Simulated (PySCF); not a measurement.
The aim was a calculation of F2O2W, singlet, geometry from GFN2-xTB (such geometries of metal compounds can be far from the true shape) (core potentials on W) with M06L/def2-SVP run with PySCF.

Here is a job for PySCF.
```python
from pyscf import gto, scf, dft

mol = gto.Mole()
mol.atom = '''
    W     0.05487010   -0.01169516    0.01838624
    O     1.32229612   -0.35687239   -1.03644562
    O     0.49345910   -0.03014245    1.64488116
    F    -0.71526726    1.59888556   -0.41592983
    F    -1.34989154   -1.15871218   -0.27607755
'''
mol.basis = 'def2-svp'
mol.ecp = {'W': 'def2-svp'}
mol.verbose = 3
mol.charge = 1
mol.build()

mf = dft.RKS(mol)
mf.xc = 'm06l'
mf.kernel()
```

The log (banner, timings and long lists left out):

```
Traceback (most recent call last):
  File "input.py", line 15, in <module>
  File "site-packages/pyscf/gto/mole.py", line 2604, in build
  File "site-packages/pyscf/gto/mole.py", line 2392, in nelec
RuntimeError: Electron number 47 and spin 0 are not consistent
Note mol.spin = 2S = Nalpha - Nbeta, not 2S+1
```

Why isn't this the intended calculation, and what should change?

The charge was typed as 1. The run stops with an error: `RuntimeError: Electron number 47 and spin 0 are not consistent`. Mend: charge=0.
```diff
 mol.ecp = {'W': 'def2-svp'}
-mol.charge = 1
 mol.build()
```
The mended run converges to -417.15766 Eh.
